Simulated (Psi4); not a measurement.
Input for Psi4:
```
memory 2 GB

molecule mol {
1 2
  C    -0.000000   -0.000000   -1.079034
  S     0.000000    0.000000    0.404638
}

set basis 6-31g
set reference uks

energy('blyp')
print_variables()
```

Question: Give the total energy at the level BLYP/6-31G (Psi4 1.11).

Answer: -435.7256 Eh

Question: What <S^2> does BLYP/6-31G give?

Answer: 0.772

These values belong to the state on which the SCF converged, which isn't shown to be the lowest.
